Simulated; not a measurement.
Correlation energies from several functionals, in hartree. Species: Cd [Kr] 4d10 5s2; F2+ [He] 2s2 2p3; Rf2+ [Rn] 5f14 7s2; Ra [Rn] 7s2; Eu+ [Xe] 4f7 6s1. Calculated with a radial shooting solver on a logarithmic mesh with Libxc functionals: non-relativistic Kohn-Sham, LDA (Slater exchange, Perdew-Wang correlation), spin-polarised, spherical densities, point nucleus. Every spin shell is full or empty, so the densities are truly spherical. Functionals are evaluated on that one density, not self-consistently.

\begin{tabular}{lrrrrr}
functional & Cd & F2+ & Rf2+ & Ra & Eu+ \\ \hline
PW92 & -4.5507 & -0.48605 & -11.119 & -9.1831 & -6.1352 \\
VWN5 & -4.5705 & -0.48887 & -11.162 & -9.2191 & -6.1616 \\
PZ & -4.5489 & -0.47793 & -11.134 & -9.1943 & -6.1278 \\
Chachiyo & -4.4895 & -0.47008 & -11.010 & -9.0857 & -6.0526 \\
PBE & -2.5332 & -0.19385 & -6.6918 & -5.4260 & -3.4985 \\
PBEsol & -2.8702 & -0.23438 & -7.4482 & -6.0712 & -3.9420 \\
LYP & -2.4253 & -0.21818 & -5.7082 & -4.7569 & -3.2192 \\
P86 & -2.8738 & -0.21372 & -7.4923 & -6.1078 & -3.9525 \\
PW91 & -2.7364 & -0.21756 & -7.1587 & -5.8186 & -3.7710 \\
AM05 & -4.2347 & -0.43435 & -10.537 & -8.6624 & -5.7468 \\
OP (B88) & -2.3505 & -0.22031 & -5.6239 & -4.6612 & -3.1350 \\
TPSS & -2.5359 & -0.19923 & -6.6892 & -5.4243 & -3.4981 \\
revTPSS & -2.5685 & -0.20657 & -6.7366 & -5.4724 & -3.5338 \\
Tao-Mo & -2.4463 & -0.16734 & -6.5746 & -5.3074 & -3.4028 \\
\end{tabular}

Time and hardware: 5 timed runs behind this needed 0.15 to 0.57 s of wall time each (median 0.43 s), on one thread (processor not recorded).
